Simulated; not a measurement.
Rn84+, configuration [He] (the NIST ground configuration). Calculated with a radial shooting solver on a logarithmic mesh with Libxc functionals: scalar-relativistic Kohn-Sham, PBEsol, spin-polarised, spherical densities, finite nucleus; Fermi nuclear charge, rms radius 5.6915 fm.

Normalised radial functions P(r) = r R(r), r in bohr:

r             1s
0.001133  2.8035
0.001308  3.0906
0.001523  3.4167
0.001759  3.7466
0.002048  4.1153
0.002365  4.4811
0.002753  4.8800
0.003179  5.2639
0.003701  5.6669
0.004274  6.0363
0.004936  6.3809
0.005747  6.7018
0.006637  6.9476
0.007726  7.1249
0.008923  7.1952
0.01039   7.1460
0.012     6.9670
0.01397   6.6278
0.01613   6.1635
0.01863   5.5702
0.02169   4.8294
0.02504   4.0559
0.02916   3.2147
0.03367   2.4465
0.0392    1.7188
0.04527   1.1457
0.0527    0.6844
0.06086   0.3818

1s: eigenvalue -110639 eV, 0 radial nodes, <r> = 0.0150 bohr, 90 % of the charge inside 0.0275 bohr.

Time and hardware: the calculation behind this took 0.03 s on one thread (processor not recorded).
